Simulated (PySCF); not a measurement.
# Nuclear quadrupole coupling in ZnBr2(SMe2)2

Species: ZnBr2(SMe2)2, C4H12Br2S2Zn (singlet state).
Structure used (PBE0-D3(BJ)/def2-SVP), in Å, numbered top down from 1:
```
atom  x, y, z in Å
Zn1    0.6802   -0.0907    0.5874
Br2    0.3680    0.1212    2.8910
Br3    2.6404   -0.4789   -0.6347
S4    -0.1670    1.9973   -0.4050
C5     1.2505    2.9590    0.1726
C6    -1.4369    2.5014    0.7729
H7     1.3984    2.7961    1.2502
H8     1.0986    4.0242   -0.0487
H9     2.1238    2.5771   -0.3743
H10   -1.1192    2.2511    1.7961
H11   -1.6423    3.5750    0.6621
H12   -2.3431    1.9313    0.5271
S13   -0.8621   -1.8470   -0.1761
C14    0.1130   -3.1823    0.5549
C15   -0.4160   -2.0078   -1.9180
H16    1.1642   -3.0886    0.2444
H17   -0.3017   -4.1559    0.2599
H18    0.0419   -3.0586    1.6444
H19    0.6716   -1.8902   -2.0375
H20   -0.7622   -2.9775   -2.3014
H21   -0.9311   -1.2000   -2.4553
```

Field gradients from the PBE0/pcSseg-1 (pcSseg-2 on Zn) density (PySCF, non-relativistic), principal values in atomic units, ordered |Vxx| ≤ |Vyy| ≤ |Vzz|:

| atom | Vxx | Vyy | Vzz |
| --- | --- | --- | --- |
| Zn1 | 0.2355 | 0.4671 | -0.7026 |
| Br2 | -1.1662 | -1.7408 | 2.9070 |
| Br3 | -1.1415 | -1.6562 | 2.7977 |
| S4 | 0.3033 | 2.0077 | -2.3111 |
| S13 | 0.3053 | 2.0062 | -2.3115 |

**Question.** Find the asymmetry η = (Vxx − Vyy)/Vzz and the couplings χ = eQV/h (234.96 MHz × Q in barn × V in au), with Q(67Zn) = 0.15 b, Q(79Br) = 0.313 b, Q(33S) = −0.0678 b.

**Answer.** 
```json
{"atom": "Zn1", "environment": "zinc bonded to 2 Br and 2 S", "nucleus": "67Zn", "η": "0.33", "χzz (MHz)": "-24.76", "χxx (MHz)": "8.30", "χyy (MHz)": "16.46"}
{"atom": "Br2", "environment": "bromine bonded to Zn", "nucleus": "79Br", "η": "0.20", "χzz (MHz)": "213.8", "χxx (MHz)": "-85.8", "χyy (MHz)": "-128.0"}
{"atom": "Br3", "environment": "bromine bonded to Zn", "nucleus": "79Br", "η": "0.18", "χzz (MHz)": "205.8", "χxx (MHz)": "-84.0", "χyy (MHz)": "-121.8"}
{"atom": "S4", "environment": "sulfur bonded to 2 C and Zn", "nucleus": "33S", "η": "0.74", "χzz (MHz)": "36.82", "χxx (MHz)": "-4.83", "χyy (MHz)": "-31.98"}
{"atom": "S13", "environment": "sulfur bonded to 2 C and Zn", "nucleus": "33S", "η": "0.74", "χzz (MHz)": "36.82", "χxx (MHz)": "-4.86", "χyy (MHz)": "-31.96"}
```

The tensor is traceless: Vxx + Vyy + Vzz = 0.

**Question.** What is Vzz at Br3 in SI units (1 au = 9.71736 × 10²¹ V/m²)?

**Answer.** 2.7977 au = 27.187 × 10²¹ V/m².

**Question.** What couplings would deuterons (Q(2H) = 0.00286 b) have in place of the hydrogens, at this geometry?

**Answer.** 
```tsv
atom	bonded to	bond length (Å)	Vzz (au)	η	χzz (kHz)
H7	C5	1.100	0.2809	0.05	189
H8	C5	1.098	0.2922	0.05	196
H9	C5	1.099	0.2832	0.06	190
H10	C6	1.100	0.2744	0.05	184
H11	C6	1.099	0.2916	0.05	196
H12	C6	1.098	0.2916	0.07	196
H16	C14	1.100	0.2787	0.05	187
H17	C14	1.099	0.2918	0.05	196
H18	C14	1.099	0.2855	0.06	192
H19	C15	1.100	0.2737	0.05	184
H20	C15	1.099	0.2913	0.05	196
H21	C15	1.098	0.2917	0.07	196
```

Geometry: PBE0-D3(BJ)/def2-SVP; no solvent, vibrations or thermal averaging. The calculation is non-relativistic, for bromine too. The small basis limits the accuracy of the gradients. Field gradients at transition-metal nuclei can change strongly with the functional.

Timing: the PBE0/pcSseg-1 Zn:pcSseg-2 NMR shielding run behind this (21 atoms in its input) took 96 s (wall time) on 2 threads of Intel Xeon Platinum 8488C, with a peak memory of 2.9 GiB. The host was shared with other jobs.
